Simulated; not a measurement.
Calculated with an electronic-structure code (gas phase, PBE0-D4/def2-TZVP geometries, no zero-point term in ΔE). CCSD(T)/CBS is the MP2 limit (def2-TZVPP, def2-QZVPP) plus CCSD(T) − MP2 in def2-TZVPP, frozen cores. This one scheme is used for every species. Functionals use def2-TZVPP. B3LYP here is the variant with VWN-RPA as its local correlation; programs differ in this. For Br outer-core shells are correlated without core-valence functions, which leaves a few kJ/mol of doubt a bond. Scalar relativity is left out up to krypton. One conformer a species, not always the lowest.

`C[SiH](S)Br` + `BO` → `BO[SiH](C)Br` + H₂S  (ligand exchange at the Si–S bond)

`C[SiH](S)Br`:

Cartesian coordinates in Å:
```
C 0.236 -0.122 1.168
Si -0.196 -0.449 -0.607
S 0.809 0.855 -1.955
Br -2.412 -0.287 -0.808
H -0.282 -0.830 1.819
H 1.314 -0.226 1.314
H -0.060 0.889 1.457
H 0.187 -1.806 -1.056
H 0.405 1.976 -1.332
```

`BO`:

Z-matrix (Å, degrees):
```
B
O 1 1.348
H 1 1.196 2 116.8
H 1 1.202 2 120.7 3 -180.0
H 2 0.961 1 113.5 3 180.0
```

`BO[SiH](C)Br`:

```xyz
11

B     1.978    0.450    1.066
O     0.796    0.705    0.471
Si   -0.706    0.051    0.334
C    -1.089   -0.208   -1.454
Br   -0.810   -1.892    1.409
H     2.863    1.241    0.899
H     2.119   -0.538    1.732
H    -1.646    0.970    1.009
H    -1.020    0.741   -1.992
H    -2.099   -0.606   -1.573
H    -0.385   -0.914   -1.900
```

H₂S:

```xyz
3

S     0.289    0.060    0.545
H    -0.999   -0.027    0.181
H     0.710   -0.033   -0.726
```

| level | ΔE (kJ/mol) | difference from CCSD(T)/CBS |
| --- | --- | --- |
| PBE-D4 | -18.6 | 15.7 |
| B3LYP-D4 | -36.3 | -2.0 |
| ωB97X-V | -34.4 | -0.1 |
| B2PLYP | -36.6 | -2.3 |
| PBE | -18.7 | 15.6 |
| PBE0 | -23.5 | 10.8 |
| B3LYP | -36.7 | -2.4 |
| HF/def2-TZVPP | -52.7 | -18.4 |
| MP2/def2-TZVPP | -32.3 | 2.0 |
| CCSD(T)/def2-TZVPP | -36.3 | -2.0 |
| HF/def2-QZVPP | -54.7 | -20.4 |
| MP2/def2-QZVPP | -31.9 | 2.4 |
| SCS-MP2/def2-QZVPP | -37.0 | -2.7 |
| HF/CBS(def2) | -55.0 | -20.7 |
| MP2/CBS(def2) | -30.3 | 4.0 |
| CCSD/CBS(def2) | -37.8 | -3.5 |
| CCSD(T)/CBS | -34.3 | 0 |

Largest T1 diagnostic among the species: 0.014.

In def2-TZVPP, CCSD(T) changes the Hartree–Fock value by +16.4 kJ/mol (the triples alone add +3.5 kJ/mol) and MP2 changes it by +20.4 kJ/mol. From PBE to PBE0 (25 % exact exchange), in def2-TZVPP and without D4, ΔE moves by −4.8 kJ/mol.

CCSD(T)/CBS has its own doubt, a few kJ/mol and more with outer-core shells, so smaller differences from it don't rank the levels.

Wall-clock times of runs on species here (3 to 11 atoms): PBE-D4/def2-TZVPP single point (4 runs), 0.2 to 2.3 s each on 2 to 4 threads; B3LYP-D4/def2-TZVPP single point (4 runs), 0.25 to 5 s each on 2 to 4 threads; wB97X-V/def2-TZVPP single point (4 runs), 0.45 to 8 s each on 2 to 4 threads; PBE0-D4/def2-TZVP relaxation (4 runs), 0.6 to 33 s each on 2 to 4 threads; MP2/def2-QZVPP single point (2 runs), 19 to 23 s each on 4 threads; CCSD(T)/def2-TZVPP single point (4 runs), 0.3 s to 3 min each on 2 to 4 threads. They ran on Arm Neoverse V2 or Intel Xeon Platinum 8488C (where recorded). Some hosts were shared with other jobs. The program was a development build.
